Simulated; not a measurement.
Polarisability of the francium ion Fr7+, [Hg], at imaginary frequency. Calculated with a radial shooting solver on a logarithmic mesh with Libxc functionals: scalar-relativistic Kohn-Sham, PBE, spin-polarised, spherical densities, finite nucleus; Fermi nuclear charge, rms radius 5.6951 fm. Response by self-consistent Sternheimer equations with the Hartree and adiabatic LDA kernel, the relativistic mass of each level held fixed and spin-orbit coupling left out.

w (hartree)  alpha1(iw) (bohr^3)  alpha2(iw) (bohr^5)
0.00266                    3.770                5.642
0.0143                     3.769                5.642
0.0360                     3.766                5.640
0.0697                     3.754                5.635
0.118                      3.726                5.620
0.186                      3.664                5.586
0.280                      3.542                5.517
0.413                      3.321                5.378
0.605                      2.966                5.110
0.892                      2.478                4.620
1.35                       1.916                3.814
2.12                       1.349                2.722
3.59                      0.8029                1.584
6.94                      0.3438               0.6692
17.5                     0.08835               0.1464

Static values: alpha1 = 3.770 bohr^3 (0.5586 angstrom^3; uncoupled 6.705), alpha2 = 5.642 bohr^5, alpha3 = 21.15 bohr^7. C6 = 15.86, C8 = 140.4, triple-dipole C9 = 39.86 atomic units. One-pole (London) frequency 4 C6 / (3 alpha1^2) = 1.488 hartree, against 3.767 for minus the highest occupied eigenvalue.

Time and hardware: the calculation behind this took 1.9 s (wall time) on one thread (processor not recorded).
